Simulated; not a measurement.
Series SiXY, Y = hydroxy, computed as singlets and as triplets. Gas-phase values, no solvent. One relaxed conformer stands for each flexible species; it need not be the lowest. Strings in code marks are SMILES.

Quantity: adiabatic spin-state energy, in kcal/mol. HF references are unrestricted for open shells and restricted for singlets. The restricted reference of `O[Si][SiH3]`, `B[Si]O` and `O[SiH]` is unstable towards unrestricted orbitals.

A: `B[Si]O`: multiplicity 3 minus multiplicity 1
B: `O[SiH]`: multiplicity 3 minus multiplicity 1
C: `N[Si]O`: multiplicity 3 minus multiplicity 1
D: `[C-]#[N+][Si]O`: multiplicity 3 minus multiplicity 1
E: `O[Si]S`: multiplicity 3 minus multiplicity 1
F: `O[Si][SiH3]`: multiplicity 3 minus multiplicity 1

Problem. Order them by adiabatic spin-state energy (lowest first) at the level frozen-core CCSD(T)/cc-pVDZ // PBE0-D3(BJ)/def2-TZVP.

Solution. A (12.0 kcal/mol), F (28.3 kcal/mol), B (39.6 kcal/mol), E (49.9 kcal/mol), D (58.2 kcal/mol), C (59.1 kcal/mol)
